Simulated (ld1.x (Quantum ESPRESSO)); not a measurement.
# Logarithmic derivatives: Fm, TM semilocal

```
Element                 : Fm
Generator               : ld1.x (Quantum ESPRESSO) 7.5
Type                    : norm-conserving Troullier–Martins (semilocal form)
Functional              : Wu–Cohen
Relativity              : scalar-relativistic
Frozen core             : [Xe] 4f14 5d10
Valence charge          : 22
Reference configuration : 5f12 6s2 6p6 6d0 7s1.5 7p0 (charge +0.5)
Partial waves           : 6s (bound): rc 2.05 bohr; 6p (bound): rc 2.45 bohr; 6d (bound, empty): rc 0.90 bohr; 5f (bound): rc 1.10 bohr
Local potential         : the f channel
Core correction         : none
```

Occupied shells without a wave of their own: 7s. They enter only through the test configuration that unscreens the potential.

The phase is arctan(r·u′/u) with u = r·R(r), unwrapped; energies in Ry, scanned from -7 to 5 Ry. A pole is an energy at which the radial function vanishes at the test radius. The pseudo phase is shifted by a multiple of π to meet the all-electron one at the reference energy, and phase errors are pseudo minus all-electron; the curves can meet again beyond the range given. Levels narrower than the energy grid can be missing from the lists of poles.

**Question.** For each channel, where are the poles, and over which energies does the pseudopotential scatter like the atom?

**Answer.**

```tsv
channel	radius (bohr)	reference energy (Ry)	poles, all-electron	poles, pseudo	unbroken range about the reference energy with phases within 0.05 rad	phase error 1 Ry above the reference energy (rad)
s	2.65	-4.66	-4.60, 3.12	-4.60, 1.21	below -1.8	-0.004
p	2.65	-2.08	-1.74	-1.75, 4.18	below 0.1	-0.009
d	2.65	-0.24	1.24	none	not even at the reference energy	-0.108
f	2.65	-0.61	-0.52, 4.89	-0.52, 4.90	the whole range	+0.000
```

The ghost test of this file was not conclusive. The potential misses its own reference levels by up to 2.0 eV, so it is not fit for use. The 6d radius (0.90 bohr) lies inside the outermost node of the all-electron wave (0.91 bohr), which a nodeless pseudo-wave cannot match soundly.

Phases in the f channel:

```json
{"E (Ry)": "-7.00", "all-electron": "1.434", "pseudo": "1.434"}
{"E (Ry)": "-6.74", "all-electron": "1.431", "pseudo": "1.431"}
{"E (Ry)": "-6.48", "all-electron": "1.429", "pseudo": "1.429"}
{"E (Ry)": "-6.22", "all-electron": "1.426", "pseudo": "1.426"}
{"E (Ry)": "-5.96", "all-electron": "1.423", "pseudo": "1.423"}
{"E (Ry)": "-5.70", "all-electron": "1.420", "pseudo": "1.420"}
{"E (Ry)": "-5.44", "all-electron": "1.417", "pseudo": "1.417"}
{"E (Ry)": "-5.18", "all-electron": "1.413", "pseudo": "1.413"}
{"E (Ry)": "-4.92", "all-electron": "1.410", "pseudo": "1.410"}
{"E (Ry)": "-4.66", "all-electron": "1.406", "pseudo": "1.406"}
{"E (Ry)": "-4.40", "all-electron": "1.401", "pseudo": "1.401"}
{"E (Ry)": "-4.14", "all-electron": "1.397", "pseudo": "1.397"}
{"E (Ry)": "-3.88", "all-electron": "1.391", "pseudo": "1.391"}
{"E (Ry)": "-3.62", "all-electron": "1.386", "pseudo": "1.386"}
{"E (Ry)": "-3.36", "all-electron": "1.380", "pseudo": "1.380"}
{"E (Ry)": "-3.10", "all-electron": "1.373", "pseudo": "1.373"}
{"E (Ry)": "-2.84", "all-electron": "1.365", "pseudo": "1.365"}
{"E (Ry)": "-2.58", "all-electron": "1.356", "pseudo": "1.356"}
{"E (Ry)": "-2.32", "all-electron": "1.346", "pseudo": "1.346"}
{"E (Ry)": "-2.06", "all-electron": "1.333", "pseudo": "1.333"}
{"E (Ry)": "-1.80", "all-electron": "1.318", "pseudo": "1.318"}
{"E (Ry)": "-1.54", "all-electron": "1.298", "pseudo": "1.298"}
{"E (Ry)": "-1.28", "all-electron": "1.267", "pseudo": "1.267"}
{"E (Ry)": "-1.02", "all-electron": "1.207", "pseudo": "1.207"}
{"E (Ry)": "-0.76", "all-electron": "0.919", "pseudo": "0.919"}
{"E (Ry)": "-0.50", "all-electron": "-1.605", "pseudo": "-1.605"}
{"E (Ry)": "-0.24", "all-electron": "-1.780", "pseudo": "-1.780"}
{"E (Ry)": "0.02", "all-electron": "-1.844", "pseudo": "-1.844"}
{"E (Ry)": "0.28", "all-electron": "-1.894", "pseudo": "-1.894"}
{"E (Ry)": "0.54", "all-electron": "-1.948", "pseudo": "-1.948"}
{"E (Ry)": "0.80", "all-electron": "-2.015", "pseudo": "-2.015"}
{"E (Ry)": "1.06", "all-electron": "-2.107", "pseudo": "-2.106"}
{"E (Ry)": "1.32", "all-electron": "-2.245", "pseudo": "-2.244"}
{"E (Ry)": "1.58", "all-electron": "-2.472", "pseudo": "-2.470"}
{"E (Ry)": "1.84", "all-electron": "-2.858", "pseudo": "-2.855"}
{"E (Ry)": "2.10", "all-electron": "-3.402", "pseudo": "-3.397"}
{"E (Ry)": "2.36", "all-electron": "-3.874", "pseudo": "-3.870"}
{"E (Ry)": "2.62", "all-electron": "-4.163", "pseudo": "-4.161"}
{"E (Ry)": "2.88", "all-electron": "-4.334", "pseudo": "-4.332"}
{"E (Ry)": "3.14", "all-electron": "-4.441", "pseudo": "-4.440"}
{"E (Ry)": "3.40", "all-electron": "-4.515", "pseudo": "-4.514"}
{"E (Ry)": "3.66", "all-electron": "-4.569", "pseudo": "-4.568"}
{"E (Ry)": "3.92", "all-electron": "-4.610", "pseudo": "-4.609"}
{"E (Ry)": "4.18", "all-electron": "-4.644", "pseudo": "-4.643"}
{"E (Ry)": "4.44", "all-electron": "-4.672", "pseudo": "-4.671"}
{"E (Ry)": "4.70", "all-electron": "-4.696", "pseudo": "-4.695"}
{"E (Ry)": "4.96", "all-electron": "-4.718", "pseudo": "-4.717"}
```

The run behind this needed 2.8 s of wall time on one thread (processor not recorded).
